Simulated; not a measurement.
Results of the Gaussian-basis code of the program.

A structure relaxed at PBE0-D4/def2-TZVP, charge 0, multiplicity 1:

```xyz
11

B    -0.574    1.364   -1.476
O     0.253    0.380   -1.095
C     0.673    0.220    0.257
Si   -0.021   -1.388    0.975
H    -0.877    1.395   -2.632
H    -0.972    2.164   -0.670
H     1.766    0.194    0.269
H     0.355    1.078    0.861
H    -1.505   -1.332    0.965
H     0.439   -2.549    0.172
H     0.464   -1.526    2.375
```

**Question.** Give its formula and SMILES.

**Answer.** CH7BOSi, `BOC[SiH3]`.

**Question.** Summarise the bond lengths by kind.

**Answer.** 1 × B–O 1.340 Å; 2 × B–H 1.196 to 1.203 Å; 1 × C–O 1.424 Å; 1 × C–Si 1.893 Å; 2 × C–H 1.094 to 1.097 Å; 3 × H–Si 1.484 to 1.488 Å.

Wall times of runs on this molecule (11 atoms): PBE0-D4/def2-TZVP relaxation, 38 s; PBE0-D4/def2-TZVP vibrational analysis, 2.8 min. They ran on 2 threads of Arm Neoverse V1. The hosts were shared, and the program was a development build.
